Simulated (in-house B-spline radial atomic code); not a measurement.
Configurations of neutral californium, with energies counted from [Rn] (5f5/2)6 (5f7/2)4 7s2. All numbers are computed (Dirac-Hartree-Fock, average of each configuration as written; Fermi nucleus of rms radius 5.84348 fm) with a radial B-spline atomic code at the basis-set limit, not measured. Energies include first-order Breit, QED and recoil terms.

Occupations are held fixed; configurations that lie above the ionisation limit could autoionise.

| configuration | E - E(ref) (eV) | highest orbital | its <r> (bohr) |
| --- | --- | --- | --- |
| [Rn] (5f5/2)5 (5f7/2)5 7s2 | 2.1946 | 7s1/2 | 4.237 |
| [Rn] (5f5/2)3 (5f7/2)8 7s1 | 9.0699 | 7s1/2 | 4.786 |
| [Xe] 4f14 5d10 (5f5/2)4 (5f7/2)6 6s2 (6p1/2)1 (6p3/2)4 7s2 (7d5/2)1 | 41.094 | 7d5/2 | 13.15 |
| [Xe] 4f14 5d10 (5f5/2)4 (5f7/2)6 6s2 (6p1/2)1 (6p3/2)4 7s2 (10d5/2)1 | 42.042 | 10d5/2 | 56.47 |
| [Xe] 4f14 (5d3/2)4 (5d5/2)5 (5f5/2)5 (5f7/2)5 6s2 6p6 7s2 (9p1/2)1 | 133.56 | 9p1/2 | 23.83 |
| [Xe] 4f14 (5d3/2)4 (5d5/2)5 (5f5/2)2 (5f7/2)8 6s2 6p6 (6g9/2)1 7s2 | 140.26 | 6g9/2 | 43.99 |

**Question.** Order these further configurations by energy, lowest first.
A. [Rn] (5f5/2)3 (5f7/2)7 7s1 (7g7/2)1
B. [Rn] (5f5/2)4 (5f7/2)5 7s2 (9p3/2)1
C. [Rn] (5f5/2)2 (5f7/2)8 7s2
D. [Rn] (5f5/2)1 (5f7/2)8 7s2 9s1
E. [Rn] (5f5/2)4 (5f7/2)6 7s2

**Answer.** E (3.7973 eV), C (5.2167 eV), B (9.1615 eV), A (9.7202 eV), D (11.021 eV).

**Question.** How far above the reference does [Xe] 4f14 (5d3/2)3 (5d5/2)6 (5f5/2)5 (5f7/2)5 6s2 6p6 7s2 (11d5/2)1 lie?

**Answer.** 148.35 eV; its least bound orbital is 11d5/2 with <r> = 76.94 bohr.

**Question.** How far above the reference does [Xe] 4f14 (5d3/2)4 (5d5/2)5 (5f5/2)3 (5f7/2)7 6s2 6p6 7s2 8s1 lie?

**Answer.** 137.08 eV; its least bound orbital is 8s1/2 with <r> = 10.08 bohr.

Time and hardware: 14 timed runs behind this took 1.4 to 7.4 s of wall time each (median 3.6 s), on one thread (processor not recorded).
